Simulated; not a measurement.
Cost and result for the atomization energy of C₂H₄AlClO, SMILES `O[CH]1[CH2][Al]1[Cl]` (9 atoms, 9 bonds).

```xyz
9

O     1.6459   -0.1881    0.7197
C     0.2715   -0.3570    0.4977
C    -0.1292   -0.3277   -1.0236
Al   -1.1689    0.8338    0.0502
Cl   -2.6373    2.2963    0.2627
H     1.7807    0.0022    1.6515
H    -0.1055   -1.2871    0.9460
H    -0.2368   -1.2809   -1.5357
H     0.5795    0.3086   -1.5685
```

The species carries charge 0 and has multiplicity 1. The structure was optimised at the PBE0-D4/def2-TZVP level. It is one conformer, not always the lowest. Program: an electronic-structure code. All runs use 4 threads of an Arm Neoverse V1 on a shared host. Times are those of one run each, without the atoms' runs, and a repeat can differ threefold. Electronic energies, without spin–orbit coupling; frozen cores. CCSD(T)/CBS adds CCSD(T) − MP2 in def2-TZVPP to the MP2 limit, and its time is that of the two runs behind it. T1 = 0.012. B3LYP takes the VWN-RPA correlation (the form of Gaussian; ORCA's B3LYP/G).

CCSD(T)/CBS is a level of theory with its own doubt, some kJ/mol a heavy atom from the limit and from the frozen cores, so smaller differences don't rank the functionals.

| level | functions | wall time |
| --- | --- | --- |
| PBE-D4/def2-TZVPP (with forces) | 233 | 2.4 s |
| PBE0-D4/def2-TZVPP | 233 | 2.8 s |
| B3LYP-D4/def2-TZVPP (with forces) | 233 | 4.2 s |
| r2SCAN-D4/def2-TZVPP (with forces) | 233 | 4.5 s |
| B2PLYP/def2-TZVPP | 233 | 5 s |
| ωB97X-V/def2-TZVPP | 233 | 7 s |
| ωB97M-V/def2-TZVPP (with forces) | 233 | 11 s |
| MP2/def2-QZVPP | 431 | 18 s |
| CCSD(T)/def2-TZVPP | 233 | 95 s |
| CCSD(T)/CBS(def2) | – | 110 s |

What atomization energy does each give, and how far from CCSD(T)/CBS? (An estimate is asked.)

The program gave:
| level | atomization (kcal/mol) | difference from CCSD(T)/CBS | per bond |
| --- | --- | --- | --- |
| PBE-D4/def2-TZVPP (with forces) | 794.3 | 21.4 | 2.4 |
| PBE0-D4/def2-TZVPP | 776.3 | 3.4 | 0.4 |
| B3LYP-D4/def2-TZVPP (with forces) | 766.6 | -6.3 | -0.7 |
| r2SCAN-D4/def2-TZVPP (with forces) | 778.7 | 5.8 | 0.6 |
| B2PLYP/def2-TZVPP | 761.3 | -11.6 | -1.3 |
| ωB97X-V/def2-TZVPP | 773.7 | 0.8 | 0.1 |
| ωB97M-V/def2-TZVPP (with forces) | 775.5 | 2.6 | 0.3 |
| MP2/def2-QZVPP | 785.5 | 12.6 | 1.4 |
| CCSD(T)/def2-TZVPP | 749.8 | -23.1 | -2.6 |
| CCSD(T)/CBS(def2) | 772.9 | 0.0 | 0.0 |

The D4 term adds +6.7 kcal/mol with B3LYP and +3.5 kcal/mol with PBE0; it sums over pairs of atoms, weighted by their polarisabilities, and B3LYP, whose exchange is more repulsive, gets the larger term. From PBE to PBE0 (25 % exact exchange), in def2-TZVPP and without D4, the atomization energy moves by −17.4 kcal/mol: exact exchange takes away binding that semilocal exchange gives to molecules. In def2-TZVPP, CCSD(T) changes the Hartree–Fock value by +208.6 kcal/mol (the triples alone add +14.9 kcal/mol) and MP2 changes it by +230.7 kcal/mol; breaking electron pairs costs correlation energy, which Hartree–Fock lacks.
